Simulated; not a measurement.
Pt30+, configuration [Kr] 4d10 4f2 (the NIST ground configuration). All-electron calculation, scalar-relativistic Kohn-Sham, XLYP, spin-polarised, spherical densities, finite nucleus; open shells are filled with parallel spins first (spin-orbit coupling, left out, can overturn this in heavy ions); Fermi nuclear charge, rms radius 5.427 fm. Program: a radial shooting solver on a logarithmic mesh with Libxc functionals.

Local quantities along the radius. ELF = 1/(1 + alpha^2) is the electron localisation function; alpha = (tau - tau_W)/tau_unif compares the Pauli kinetic energy density with that of the uniform gas (summed over spins); 4 pi r^2 rho is in e/bohr; -r V(r) is the screened charge that the Kohn-Sham potential of spin up presents (atomic units); s = |grad rho|/(2 (3 pi^2)^(1/3) rho^(4/3)) is the reduced gradient. tau is taken from the large components.

r (bohr)     ELF    alpha  4 pi r^2 rho  -r V(r)       s
0.0006419  1.000  0.02144         4.980    77.77   1.146
0.000816   1.000  0.02211         7.200    77.69  0.9980
0.001046   0.999  0.02321         10.45    77.58  0.8760
0.001329   0.999  0.02482         14.84    77.44  0.7835
0.001703   0.999  0.02727         21.04    77.26  0.7105
0.002165   0.999  0.03077         29.03    77.05  0.6587
0.002753   0.999  0.03596         39.26    76.77  0.6232
0.003528   0.998  0.04418         52.24    76.41  0.6020
0.004485   0.997  0.05685         66.67    75.97  0.5960
0.005701   0.994  0.07791         81.76    75.43  0.6039
0.007306   0.987   0.1167         95.82    74.73  0.6271
0.009287   0.966   0.1884         105.1    73.90  0.6630
0.0119     0.897   0.3381         107.8    72.85  0.7066
0.01513    0.717   0.6277         103.7    71.62  0.7295
0.01923    0.457    1.091         97.31    70.14  0.6753
0.02465    0.333    1.417         96.90    68.33  0.4946
0.03133    0.427    1.159         109.4    66.28  0.3185
0.03983    0.636   0.7564         131.2    63.94  0.2842
0.05104    0.739   0.5937         146.1    61.15  0.3621
0.06489    0.646   0.7399         138.4    58.10  0.4582
0.08315    0.402    1.218         118.8    54.64  0.4366
0.1057     0.397    1.232         117.6    51.10  0.2571
0.1344     0.642   0.7462         132.4    47.50  0.2451
0.1722     0.726   0.6137         121.2    43.80  0.4275
0.2189     0.424    1.167         79.02    40.38  0.5986
0.2805     0.257    1.701         58.34    37.16  0.2784
0.3566     0.664   0.7111         67.26    34.64  0.2164
0.4533     0.786   0.5223         56.32    32.63  0.5075
0.5809     0.612   0.7969         24.13    31.37   1.077
0.7385     0.181    2.130         5.089    30.73   2.448
0.9388     0.010    10.19        0.4697    30.66   6.824
1.203      0.000    101.8       0.01452    31.27   26.66

On this mesh the ELF has minima near r = 0.025, 0.094, 0.25 bohr, which separate the shells, and maxima near 0.051 (0.74), 0.17 (0.73), 0.45 (0.79).

Self-consistent cycle (total energy in hartree, residual of the potential): 1: -17828.07727, 9e+01; 2: -17912.65950, 5e+01; 3: -17967.23286, 2e+00; 4: -17967.49993, 8e-01; 5: -17967.41456, 8e-02; 6: -17967.41317, 1e-03; 7: -17967.41324, 1e-03; 8: -17967.41327, 2e-05; 9: -17967.41327, 6e-06; 10: -17967.41327, 2e-06; 11: -17967.41327, 1e-06; 12: -17967.41327, 1e-07; 13: -17967.41327, 3e-09.

Timing: the calculation behind this took 0.24 s (wall time) on one thread (processor not recorded).
